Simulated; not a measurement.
Effect of the nuclear size on neutral livermorium, [Rn] 5f14 6d10 7s2 7p4. All-electron calculation, Dirac Kohn-Sham, exchange-only LDA, spin-unpolarised, spherical densities, finite nucleus; open shells are shared between the two j in proportion to 2j + 1; Fermi nuclear charge, rms radius 6.12 fm. Program: a radial shooting solver on a logarithmic mesh with Libxc functionals. The rms radius is varied about that value; shifts are against it.

| rms radius (fm) | total energy shift (eV) | density at nucleus (e/bohr^3) | 1s1/2 shift (meV) | 2s1/2 shift (meV) | 6s1/2 shift (meV) | 6p1/2 shift (meV) | 7s1/2 shift (meV) | 7p1/2 shift (meV) | 7p3/2 shift (meV) |
|---|---|---|---|---|---|---|---|---|---|
| 5.0144 | -1390 | 6.164e+07 | -483000 | -109000 | -602 | -103 | -92.2 | -9.03 | 3.53 |
| 5.5654 | -699 | 5.542e+07 | -243000 | -54500 | -302 | -52.0 | -46.2 | -4.55 | 1.78 |
| 6.1226 | 0 | 5.027e+07 | 0.000 | 0.000 | 0.000 | 0.000 | 0.000 | 0.000 | 0.000 |
| 6.5695 | 560 | 4.678e+07 | 195000 | 43600 | 242 | 41.8 | 36.9 | 3.67 | -1.43 |
| 6.8206 | 874 | 4.501e+07 | 304000 | 68000 | 377 | 65.4 | 57.6 | 5.74 | -2.23 |

Slopes of the eigenvalues against <r^2> in GHz/fm^2, as finite differences over the two radii next to the reference (eigenvalue slopes, not the field-shift constants of lines): 1s1/2 8680000, 2s1/2 1950000, 6s1/2 10800, 6p1/2 1860, 7s1/2 1650, 7p1/2 163, 7p3/2 -63.6.

Cost: 5 timed runs behind this took 0.18 to 0.19 s of wall time each (median 0.18 s), on one thread (processor not recorded).
